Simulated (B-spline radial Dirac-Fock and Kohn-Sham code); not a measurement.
**Form factor and incoherent scattering function of Nb³⁹⁺**

System: niobium as Nb³⁹⁺ in the configuration 1s2.

The run's input, task.json:

```json
{"items": [{
  "Z": 41,
  "q": 39,
  "cfg": [[1, 0, 2]],
  "A": 93,
  "rrms": 4.324,
  "do": ["scatter"],
  "s": [0.0, 0.06, 0.07, 0.09, 0.11, 0.15, 0.18, 0.23, 0.29, 0.37, 0.47, 0.59, 0.75, 0.95, 1.2, 1.51, 1.91, 2.42, 3.05, 3.86, 4.88, 6.17, 7.8],
  "pz": [0, 0.1, 0.14, 0.21, 0.3, 0.43, 0.62, 0.9, 1.3, 1.9, 2.7, 3.9, 5.6, 8.0, 12.0, 17.0, 24.0, 35.0, 50.0, 72.0, 100.0],
  "hv_scatter": [1000, 2000, 17479.3, 30000, 100000, 200000, 500000, 1000000]
}]}
```

Command: `python xray_run.py task.json out`

These are calculated numbers from a radial B-spline solver; the model is configuration-average Dirac-Fock orbitals. f₀ is the Fourier transform of the spherical electron density, S the Waller-Hartree incoherent function, and s = sin θ/λ.

```tsv
s (Å⁻¹)	f₀	S
0	2.000	0.000
0.06	2.000	0.000
0.07	2.000	0.000
0.09	2.000	0.000
0.11	2.000	0.001
0.15	1.999	0.001
0.18	1.999	0.002
0.23	1.999	0.003
0.29	1.998	0.004
0.37	1.997	0.007
0.47	1.994	0.011
0.59	1.991	0.018
0.75	1.986	0.028
0.95	1.977	0.045
1.2	1.964	0.072
1.51	1.943	0.112
1.91	1.910	0.175
2.42	1.859	0.272
3.05	1.783	0.410
3.86	1.670	0.606
4.88	1.511	0.859
6.17	1.301	1.154
7.8	1.047	1.452
```

f₀ starts at the number of electrons, 2. The sum of ⟨r²⟩ over the electrons is 0.003451 bohr².
